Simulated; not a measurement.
An input meant for OsCO tetrapyrazinoporphyrazine (C₂₅H₈N₁₆OOs) (charge 0, singlet).

```yaml
crystal:
  periodic: [false, false, false]
  atoms:
    - {symbol: C, position_ang: [0.417121, 3.857778, -0.110836]}
    - {symbol: C, position_ang: [-0.502850, 4.499164, -0.110560]}
    - {symbol: N, position_ang: [-1.012996, 3.185570, -0.080113]}
    - {symbol: C, position_ang: [-0.429314, 2.938081, -0.060312]}
    - {symbol: C, position_ang: [0.419331, 2.939673, -0.060825]}
    - {symbol: N, position_ang: [0.856603, 3.188247, -0.080754]}
    - {symbol: C, position_ang: [0.679479, 1.962592, -0.033780]}
    - {symbol: N, position_ang: [1.671675, 1.679037, -0.040520]}
    - {symbol: C, position_ang: [1.958206, 0.686530, -0.039399]}
    - {symbol: N, position_ang: [1.210225, 0.002604, -0.012702]}
    - {symbol: C, position_ang: [1.681063, -0.680374, -0.033427]}
    - {symbol: N, position_ang: [1.678023, -1.433877, -0.033837]}
    - {symbol: C, position_ang: [0.685584, -1.679050, -0.032895]}
    - {symbol: N, position_ang: [0.001265, -1.210637, -0.012642]}
    - {symbol: C, position_ang: [-0.795079, -1.961443, -0.031869]}
    - {symbol: N, position_ang: [-1.434938, -1.678164, -0.032030]}
    - {symbol: C, position_ang: [-1.960619, -0.685953, -0.031039]}
    - {symbol: N, position_ang: [-1.211962, -0.002203, -0.012187]}
    - {symbol: C, position_ang: [-1.682842, 0.793983, -0.036445]}
    - {symbol: N, position_ang: [-1.679707, 1.434027, -0.032643]}
    - {symbol: C, position_ang: [-0.801666, 1.679924, -0.032761]}
    - {symbol: N, position_ang: [-0.003530, 1.413415, -0.012150]}
    - {symbol: C, position_ang: [-2.520394, 0.489922, -0.067394]}
    - {symbol: N, position_ang: [-3.188965, 0.856867, -0.077267]}
    - {symbol: C, position_ang: [-4.501577, 0.487077, -0.091512]}
    - {symbol: C, position_ang: [-3.857241, -0.430574, -0.106752]}
    - {symbol: N, position_ang: [-3.186352, -1.012751, -0.077447]}
    - {symbol: C, position_ang: [-2.938998, -0.500093, -0.067261]}
    - {symbol: C, position_ang: [-0.491077, -2.518711, -0.060044]}
    - {symbol: N, position_ang: [-0.857928, -3.187333, -0.079610]}
    - {symbol: C, position_ang: [-0.418234, -4.499475, -0.110866]}
    - {symbol: C, position_ang: [0.429852, -3.855143, -0.111672]}
    - {symbol: N, position_ang: [1.011483, -3.184101, -0.081244]}
    - {symbol: C, position_ang: [0.498961, -2.517193, -0.070876]}
    - {symbol: C, position_ang: [2.518434, -0.419742, -0.070399]}
    - {symbol: N, position_ang: [3.187006, -0.999593, -0.080380]}
    - {symbol: C, position_ang: [4.499126, -0.417147, -0.109904]}
    - {symbol: C, position_ang: [3.854804, 0.502807, -0.109488]}
    - {symbol: N, position_ang: [3.714557, 0.868181, -0.079189]}
    - {symbol: C, position_ang: [2.516790, 0.500313, -0.070515]}
    - {symbol: H, position_ang: [0.743015, 4.429405, -0.107472]}
    - {symbol: H, position_ang: [-0.885454, 5.164660, -0.125114]}
    - {symbol: H, position_ang: [-5.168353, 0.743631, -0.103549]}
    - {symbol: H, position_ang: [-4.428153, -0.757856, -0.103538]}
    - {symbol: H, position_ang: [-0.867775, -4.428502, -0.107458]}
    - {symbol: H, position_ang: [0.757879, -5.163031, -0.126727]}
    - {symbol: H, position_ang: [5.166092, -0.742881, -0.106678]}
    - {symbol: H, position_ang: [5.162831, 0.758841, -0.105868]}
    - {symbol: Os, position_ang: [-0.000808, 0.000494, 0.104858]}
    - {symbol: C, position_ang: [0.001166, 0.002171, 1.188829]}
    - {symbol: O, position_ang: [0.003150, 0.003258, 2.200279]}
basis:
  gaussian: {orbitals: def2-SVP, fitting: {mean_field: def2-universal-jkfit}}
hamiltonian: {xc: {name: revPBE}, dispersion: d3bj}
scf: {omitted_lower_state_checks: [starts]}
output: {forces: true}
```

```sh
$ dft run in.yaml --threads 2 --pin off --events-out ev --progress --plain --max-ram 20480MiB --backend cuda --devices 0, --max-vram 18GiB
```

Output, abridged:

```
Functional definition: revPBE
3555 factors; integrals over basis functions are off by at most 1.8e-1 eV
mean field evaluation 1: about -51983.7493 eV, gradient 5.4e2 eV
mean field evaluation 2: about -41907.5626 eV, gradient 2.0e3 eV
mean field evaluation 4: about -49151.8172 eV, gradient 1.2e3 eV
mean field evaluation 8: about -52510.0500 eV, gradient 3.6e1 eV
mean field evaluation 16: about -52518.3981 eV, gradient 1.3e0 eV
mean field -52518.41622643 eV, -1930.0161980602 hartree, gradient 1.9e-5 eV, S^2 0.000000; 0 other end points of the search recorded, 0 dependent functions left out
reference -52518.41631393 eV, -1930.0162012760 hartree; 147, 147 occupied and 513, 513 virtual orbitals, 3555 factors
Total energy: -52528.32844642 eV, -1930.3804654260 hartree
Atom 0 force   -77.276334   148.177487   -12.640150 eV/Å
Atom 1 force    -4.199581     2.851434     0.581726 eV/Å
Atom 2 force  -408.825700   170.155120   -13.657566 eV/Å
Atom 3 force   259.068569  -178.508381    13.867421 eV/Å
Atom 4 force  -671.117874  -439.778903    38.567484 eV/Å
Atom 5 force   872.978784   328.975045   -29.629152 eV/Å
Atom 6 force    63.438157    11.337996    -1.089676 eV/Å
Atom 7 force    24.959752    38.515444     0.795232 eV/Å
Atom 8 force  -412.100558   192.326864    22.934942 eV/Å
Atom 9 force    -8.030789    76.560730   -13.280280 eV/Å
Atom 10 force    -8.272970    57.221709     0.031093 eV/Å
Atom 11 force    19.260085  -213.953843     0.785077 eV/Å
Atom 12 force   105.586185    11.176553     0.596751 eV/Å
Atom 13 force   -78.950962    -6.738608   -10.935690 eV/Å
Atom 14 force    37.198965   217.567895    14.907946 eV/Å
Atom 15 force  -280.028706   109.135649     1.418014 eV/Å
Atom 16 force    22.822913   -40.807845     1.213171 eV/Å
Atom 17 force   -34.935773   -31.211091   -15.818430 eV/Å
Atom 18 force    27.770549  -323.574244    -2.043040 eV/Å
Atom 19 force   -46.021561   413.363560     2.462266 eV/Å
Atom 20 force   -44.716537    63.803884    -1.447180 eV/Å
Atom 21 force    33.306723   -50.522050    -2.825918 eV/Å
Atom 22 force    72.514280  -100.801682    -2.981344 eV/Å
Atom 23 force  -188.183917   129.955953    -1.851447 eV/Å
Atom 24 force    29.491094     6.528614     1.112123 eV/Å
Atom 25 force   -96.695504    54.750131    -8.022748 eV/Å
Atom 26 force  -218.203999  -623.131093    -9.203900 eV/Å
Atom 27 force   283.856930   518.127981    14.435450 eV/Å
Atom 28 force   227.275962  -192.401353   -11.371749 eV/Å
Atom 29 force  -111.200041  -182.611563    -4.195974 eV/Å
Atom 30 force   194.191384   -52.368401    -2.975211 eV/Å
Atom 31 force   -20.556859   -71.604963    -4.684057 eV/Å
Atom 32 force   139.000907   -51.679487     1.003216 eV/Å
Atom 33 force   -36.285779    -2.425180    -4.044978 eV/Å
Atom 34 force    47.610995     5.766086    -3.135686 eV/Å
Atom 35 force    89.449512   -73.561188    -1.447748 eV/Å
Atom 36 force   -19.663468    -8.636637    -0.275792 eV/Å
Atom 37 force   578.903024 -1473.515710  -126.306129 eV/Å
Atom 38 force  -562.426812  1519.639104   126.069089 eV/Å
Atom 39 force   452.801570   -97.342006   -26.362715 eV/Å
Atom 40 force    31.792761    55.149502     0.539790 eV/Å
Atom 41 force   -13.893006    28.074224    -0.671119 eV/Å
Atom 42 force   -40.534077    16.219962    -0.737817 eV/Å
Atom 43 force   -50.920798   -33.471202    -0.007062 eV/Å
Atom 44 force  -218.151341    19.827560     1.347187 eV/Å
Atom 45 force     0.435577    -2.991851     0.829041 eV/Å
Atom 46 force    32.300730   -17.207964     0.056912 eV/Å
Atom 47 force     8.552812     3.805490    -0.099422 eV/Å
Atom 48 force    -5.771102    67.202637  -124.328892 eV/Å
Atom 49 force     3.361230     3.668734   151.695785 eV/Å
Atom 50 force    -0.965402    -1.040103    40.821155 eV/Å
Dipole moment:    -1.838015     0.634225     0.222620 e Å
Checks for a lower state left out: starts
```

In this input the geometry is squeezed to about two thirds of its size. The calculation finished and met its thresholds. The result belongs to that input, not to the species as meant.

In the def2 sets Os takes a core potential; there is no spin–orbit coupling.

The run behind this (51 atoms in its input) took 15 s (wall time) on one NVIDIA H100 GPU, with 2 threads of AMD EPYC 7R13. The host and GPU were shared with other jobs. The program was a development build.
